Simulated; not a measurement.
Po+, 83 electrons, occupied as [Hg] 6p2 6d1 (not the ground configuration).

All-electron calculation, Dirac Kohn-Sham, PBE, spin-unpolarised, spherical densities, finite nucleus; open shells fill j = l - 1/2 first; Fermi nuclear charge, rms radius 5.5628 fm. Program: a radial shooting solver on a logarithmic mesh with Libxc functionals.

Energy parts (eV):
part                       energy
total                  -605175.97
kinetic                 710107.97
electron-nucleus      -1535321.77
Hartree                 231103.06
exchange-correlation    -11065.23

Orbitals (lengths in bohr, moments of r in powers of bohr; <r^-3> diverges for s and p1/2):
\begin{tabular}{lrrrrr}
orbital & occ. & eigenvalue (eV) & <r^-3> & <r> & <r^2> \\ \hline
1s1/2 & 2 & -93045.89 & - & 0.01554 & 0.0003357 \\
2s1/2 & 2 & -16787.91 & - & 0.06468 & 0.005020 \\
2p1/2 & 2 & -16145.82 & - & 0.05291 & 0.003517 \\
2p3/2 & 4 & -13689.71 & 25480 & 0.06208 & 0.004695 \\
3s1/2 & 2 & -4082.148 & - & 0.1681 & 0.03249 \\
3p1/2 & 2 & -3789.712 & - & 0.1587 & 0.02944 \\
3p3/2 & 4 & -3237.908 & 6077 & 0.1754 & 0.03573 \\
3d3/2 & 4 & -2757.212 & 1070 & 0.1521 & 0.02715 \\
3d5/2 & 6 & -2640.673 & 863.6 & 0.1571 & 0.02885 \\
4s1/2 & 2 & -957.5931 & - & 0.3700 & 0.1547 \\
4p1/2 & 2 & -829.4743 & - & 0.3704 & 0.1563 \\
4p3/2 & 4 & -692.5830 & 1516 & 0.4052 & 0.1866 \\
4d3/2 & 4 & -483.8081 & 244.0 & 0.4079 & 0.1921 \\
4d5/2 & 6 & -458.2602 & 192.3 & 0.4189 & 0.2024 \\
4f5/2 & 6 & -186.7629 & 43.52 & 0.4261 & 0.2162 \\
5s1/2 & 2 & -182.0384 & - & 0.8103 & 0.7354 \\
4f7/2 & 8 & -180.7850 & 41.15 & 0.4321 & 0.2222 \\
5p1/2 & 2 & -136.8941 & - & 0.8595 & 0.8319 \\
5p3/2 & 4 & -109.7720 & 296.6 & 0.9469 & 1.010 \\
5d3/2 & 4 & -46.0306 & 33.79 & 1.150 & 1.520 \\
5d5/2 & 6 & -42.5775 & 26.00 & 1.189 & 1.627 \\
6s1/2 & 2 & -26.9291 & - & 1.999 & 4.487 \\
6p1/2 & 2 & -16.8675 & - & 2.364 & 6.331 \\
6p3/2 & 0 & -13.8888 & 31.56 & 2.656 & 7.996 \\
6d3/2 & 1 & -4.6466 & 1.407 & 4.640 & 24.85 \\
6d5/2 & 0 & -4.5033 & 1.094 & 4.781 & 26.34 \\
\end{tabular}

The highest occupied level is 6d3/2 at -4.647 eV. The configuration is held as typed, so some empty levels lie below it. The density falls to 0.001 e/bohr^3 at r = 4.67 bohr.

Run time: the run behind this needed 0.17 s of wall time on one thread of Arm Neoverse V2. The host was shared, so the time is rough.
